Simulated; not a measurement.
Input (wB97M-V/def2-TZVPD):

Input:
```yaml
crystal:
  periodic: [false, false, false]
  atoms:
    - {symbol: Mo, position_ang: [-0.00000000, -0.00000000, -0.26259173]}
    - {symbol: O, position_ang: [0.00000000, 0.00000000, 1.37860660]}
basis:
  gaussian:
    orbitals: def2-TZVPD
hamiltonian:
  xc: {name: wB97M-V}
magnetization: {spin_polarized: true, initial_magnetization: 2}
output: {forces: true}
```

Output:

```
Functional definition: wB97M-V
integrals: 0.03 GiB planned
519 factors; their error is unknown
integrals: 0.06 GiB planned
136 factors; integrals over basis functions are off by at most 3.0e-5 eV
mean field: 0.39 GiB planned
mean field evaluation 1: about -3892.1988 eV, gradient 4.1e1 eV
mean field evaluation 2: about -3841.5859 eV, gradient 1.3e2 eV
mean field evaluation 4: about -3898.5195 eV, gradient 2.2e0 eV
mean field evaluation 8: about -3898.5861 eV, gradient 1.4e-1 eV
mean field evaluation 16: about -3898.6388 eV, gradient 1.7e-3 eV
mean field evaluation 32: about -3898.6388 eV, gradient 2.6e-5 eV
mean field -3898.63879302 eV, -143.2723330512 hartree, gradient 9.1e-6 eV, S^2 2.086514; 2 other end points of the search recorded, 0 dependent functions left out
the calculation of the forces begins
reference -3898.63883403 eV, -143.2723345582 hartree; 12, 10 occupied and 68, 70 virtual orbitals, 519 factors
Total energy: -3898.63883403 eV, -143.2723345582 hartree
Atom 0 at    -0.000000    -0.000000    -0.262592 Å, force    -0.000000    -0.000000     0.745606 eV/Å
Atom 1 at     0.000000     0.000000     1.378607 Å, force    -0.000000    -0.000000    -0.745606 eV/Å
Dipole moment:    -0.000000     0.000000    -0.411654 e Å
```

The spin state, a triplet, was set by rule; other spins were not relaxed. The ground state of MoO is a quintet (⁵Π), so these values are those of an excited state, taken at a B3LYP-D3(BJ)/def2-TZVP geometry.
